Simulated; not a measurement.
Reactions of C2H8BGeN (`BC(=C)[NH][GeH3]`).

Computed with an electronic-structure code on PBE0-D4/def2-TZVP structures; ΔE is electronic, products minus reactants. CCSD(T)/CBS is the MP2 limit (def2-TZVPP, def2-QZVPP) plus CCSD(T) − MP2 in def2-TZVPP, frozen cores. For Ge, Se outer-core shells are correlated without core-valence functions, which leaves a few kJ/mol of doubt a bond. Scalar relativity is left out up to krypton. Each species was taken in one conformer, which may not be the lowest.

Task: Order these by ΔE at CCSD(T)/CBS, lowest first. (Estimate.)
A. `BC(=C)[NH][GeH3]` + `N=C(F)S` → `B/N=C(/F)S` + `C=C[NH][GeH3]`
B. `BC(=C)[NH][GeH3]` → `B[N]([GeH3])C=C`
C. `BC(=C)[NH][GeH3]` + `FCOC(F)(F)F` → `FC(F)(F)[O][GeH3]` + `BC(=C)NCF`
D. `BC(=C)[NH][GeH3]` + `O[SiH2]F` → `BC(=C)O[SiH2]F` + `[NH2][GeH3]`
E. `BC(=C)[NH][GeH3]` → `CB1[CH2][GeH2][NH]1`
F. `BC(=C)[NH][GeH3]` + `[CH2]1[NH][AlH]1` → `B[N]1[CH2][AlH]1` + `C=C[NH][GeH3]`
G. `BC(=C)[NH][GeH3]` + `CC[SeH]` → `B[Se]CC` + `C=C[NH][GeH3]`
H. `BC(=C)[NH][GeH3]` → `[BH2][GeH2][C](C)=N`

Result: E (-258.1 kJ/mol), B (-123.2 kJ/mol), F (-111.8 kJ/mol), A (-83.7 kJ/mol), G (-75.3 kJ/mol), C (-60.7 kJ/mol), D (+36.6 kJ/mol), H (+46.0 kJ/mol).

Largest T1 diagnostic: 0.015, for `[CH2]1[NH][AlH]1`.

Wall-clock times of runs on species here: PBE0-D4/def2-TZVP vibrational analysis (11 runs), 33 s to 3.8 min each. They ran on 2 to 4 threads of Arm Neoverse V1 or Arm Neoverse V2 (where recorded). Some shared hosts; development build.
